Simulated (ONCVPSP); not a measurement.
## Fr (Z = 87) ONCV: all-electron and pseudo phase curves

```json
{
  "Element": "francium",
  "Generator": "ONCVPSP 4.0.1",
  "Type": "optimised norm-conserving Vanderbilt (ONCV)",
  "Functional": "PBE",
  "Relativity": "scalar-relativistic",
  "Frozen core": "[Xe] 4f14 5d10",
  "Valence charge": "9",
  "Reference configuration": "6s2 6p6 7s1",
  "Partial waves": "6s+7s: rc 2.50 bohr, ncon 4, nbas 7, qcut 3.6 1/bohr, 2 projectors; 6p: rc 2.85 bohr, ncon 4, nbas 9, qcut 4.8 1/bohr, 2 projectors, debl 1.1 Ha; d scattering state at 0.35 Ha: rc 2.90 bohr, ncon 3, nbas 8, qcut 3.3 1/bohr, 2 projectors, debl 0.5 Ha",
  "Local potential": "polynomial inside 2.35 bohr (lpopt 5, dvloc0 0 Ha)",
  "Core correction": "Teter function, fcfact 4.75, rcfact 1.45"
}
```

The phase is arctan(r·R′/R) of the radial function R(r), unwrapped; energies in Ha, scanned from -3 to 5 Ha. A pole is an energy at which the radial function vanishes at the test radius. The pseudo phase is shifted by a multiple of π to meet the all-electron one at the reference energy, and phase errors are pseudo minus all-electron; the curves can meet again beyond the range given. Levels narrower than the energy grid can be missing from the lists of poles.

```json
{"channel": "s", "radius (bohr)": "2.54", "reference energy (Ha)": "-0.08", "poles, all-electron": "-0.71, 3.67", "poles, pseudo": "-0.71, 3.07, 4.33", "unbroken range about the reference energy with phases within 0.05 rad": "below 3.1", "phase error 1 Ha above the reference energy (rad)": "-0.005"}
{"channel": "p", "radius (bohr)": "2.90", "reference energy (Ha)": "-0.45", "poles, all-electron": "-0.09, 3.23", "poles, pseudo": "-0.09, 3.09", "unbroken range about the reference energy with phases within 0.05 rad": "below 3.7", "phase error 1 Ha above the reference energy (rad)": "-0.000"}
{"channel": "d", "radius (bohr)": "2.95", "reference energy (Ha)": "0.35", "poles, all-electron": "-2.10, 1.00, 4.45", "poles, pseudo": "1.00, 3.67", "unbroken range about the reference energy with phases within 0.05 rad": "-2.1 to 2.0", "phase error 1 Ha above the reference energy (rad)": "-0.001"}
```

Note: no bound ghost flagged; GHOST(+) flagged for s at 96.8 eV.

Phases in the s channel:

```csv
E (Ha),all-electron,pseudo
-2.98,1.329,1.329
-2.54,1.283,1.283
-2.10,1.194,1.194
-1.66,0.914,0.914
-1.22,-0.878,-0.878
-0.78,-1.537,-1.537
-0.34,-1.707,-1.707
0.10,-1.852,-1.852
0.54,-2.121,-2.121
0.98,-3.052,-3.059
1.42,-4.143,-4.151
1.86,-4.442,-4.450
2.30,-4.561,-4.572
2.74,-4.627,-4.649
3.18,-4.673,-4.750
3.62,-4.709,-7.725
4.06,-4.742,-7.827
4.50,-4.777,-7.867
4.94,-4.820,-7.901
```

Run time: the ONCVPSP run behind this took 6.2 s of wall time on one thread (processor not recorded).
